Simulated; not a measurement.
Ionisation of the californium ion Cf2+, [Rn] 5f10, to [Rn] 5f9 as the strength of local exchange is varied. Method: scalar-relativistic Kohn-Sham, Slater X-alpha exchange (alpha = 2/3 is LDA exchange), no correlation, spin-polarised, spherical densities, finite nucleus; open shells are filled with parallel spins first (spin-orbit coupling, left out, can overturn this in heavy ions); Fermi nuclear charge, rms radius 5.84 fm (estimated from 0.836 A^(1/3) + 0.57 fm); computed with a radial shooting solver on a logarithmic mesh with Libxc functionals.

| alpha | E(Cf2+) (hartree) | exchange (hartree) | IE (eV) | -e of the level emptied (eV) | <r> of it (bohr) |
|---|---|---|---|---|---|
| 0.667 | -32886.2323 | -503.6032 | 22.543 | 15.689 (5f) | 1.206 |
| 0.708 | -32917.4890 | -535.0961 | 23.395 | 16.454 (5f) | 1.195 |
| 0.819 | -33002.2682 | -620.6660 | 25.797 | 18.634 (5f) | 1.167 |
| 0.911 | -33072.7096 | -691.9298 | 27.889 | 20.557 (5f) | 1.145 |
| 0.92 | -33079.6091 | -698.9178 | 28.099 | 20.751 (5f) | 1.143 |
| 0.947 | -33100.3165 | -719.8996 | 28.733 | 21.337 (5f) | 1.137 |

NIST Atomic Spectra Database: 22.4 +/- 0.4 eV (semi-empirical). The central value is not met in this range of alpha. Open shells are spherical and high-spin; term and fine-structure splittings are not resolved. Spin-orbit splitting is averaged out at the scalar-relativistic level.

Time and hardware: 12 timed runs behind this took 0.33 to 0.35 s of wall time each (median 0.34 s), on one thread (processor not recorded).
